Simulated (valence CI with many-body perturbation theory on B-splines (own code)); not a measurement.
## Energy levels of Og⁷⁹⁺

Calculated by valence CI with perturbative core correlation (CI+MBPT): three valence electrons over a frozen Dirac-Fock core [Kr], radial functions for each j: 7 s, 7 p, 8 d, 6 f, 4 g, 1 h, with the one-electron correlation potential Σ1, the two-electron term Σ2, the three-electron term Σ3, Breit, model QED; selected CI, second order for the rest, scaled by the run's own slope (own B-spline code, finite nucleus).

No measured spectrum was set against this ion. As an estimate, large intervals hold to a few tenths of a per cent, small ones and those within an open d or f shell to about a per cent. Excitations out of the core, of the other parity, are not computed and may begin above about 273 eV (a cautious bound); beyond it only levels of the ground parity were kept, without lifetimes. The start configuration was taken from a lighter ion of the sequence.

Levels 1 to 16 of 16, with energies above the lowest level, (4d3/2^3) J=3/2. "Leading %" is the weight of the configuration and term that name the level; weights of strongly mixed levels are sums over their largest components and can fall short. In the jj column 3d3/2^4 stands for four electrons in 3d with j = 3/2. Lifetimes count E1, E2, E3, M1 and M2 decay at the calculated energies, and are blank where another channel may lead or the interval is too uncertain; long ones can be off by a factor of two.

| No. | Configuration | Term | J | E (× 10³ cm⁻¹) | Leading % | Lifetime | Leading jj |
| --- | --- | --- | --- | --- | --- | --- | --- |
| 1 | 4d³ | ²D | 3/2 | 0.00 | 44 |  | 4d3/2^3 (100 %) |
| 2 | 4d³ | ⁴F | 5/2 | 1621.1 | 76 | 11.6 ns | 4d3/2^2 4d5/2 (100 %) |
| 3 | 4d³ | ⁴P | 3/2 | 1652.7 | 38 | 15.0 ns | 4d3/2^2 4d5/2 (100 %) |
| 4 | 4d³ | ²H | 9/2 | 1681.0 | 51 |  | 4d3/2^2 4d5/2 (100 %) |
| 5 | 4d³ | ²G | 7/2 | 1687.3 | 50 | 4.37 μs | 4d3/2^2 4d5/2 (100 %) |
| 6 | 4d³ | ⁴P | 1/2 | 1687.5 | 55 | 40.5 ns | 4d3/2^2 4d5/2 (100 %) |
| 7 | 4d³ | ²D | 5/2 | 1838.7 | 55 | 216 ns | 4d3/2^2 4d5/2 (100 %) |
| 8 | 4d³ | ⁴F | 7/2 | 3293.3 | 75 |  | 4d3/2 4d5/2^2 (100 %) |
| 9 | 4d³ | ⁴F | 9/2 | 3327.2 | 46 |  | 4d3/2 4d5/2^2 (100 %) |
| 10 | 4d³ | ⁴P | 3/2 | 3353.6 | 39 |  | 4d3/2 4d5/2^2 (100 %) |
| 11 | 4d³ | ⁴P | 5/2 | 3371.9 | 51 |  | 4d3/2 4d5/2^2 (100 %) |
| 12 | 4d³ | ²P | 1/2 | 3372.9 | 55 |  | 4d3/2 4d5/2^2 (100 %) |
| 13 | 4d³ | ²H | 11/2 | 3382.2 | 100 |  | 4d3/2 4d5/2^2 (100 %) |
| 14 | 4d³ | ²F | 7/2 | 3433.3 | 71 |  | 4d3/2 4d5/2^2 (100 %) |
| 15 | 4d³ | ²F | 5/2 | 3440.5 | 48 |  | 4d3/2 4d5/2^2 (100 %) |
| 16 | 4d³ | ²D | 3/2 | 3563.4 | 86 |  | 4d3/2 4d5/2^2 (100 %) |

The ionisation energy to 4d² ³F2 of the next ion comes out as 6603.8 eV. All 16 levels together are meant to be complete up to 2200.1 × 10³ cm⁻¹.

Time and hardware: the calculation behind this took 26 s (wall time) on one thread of Intel Xeon at 2.3 GHz. The host was shared, so the time is rough.
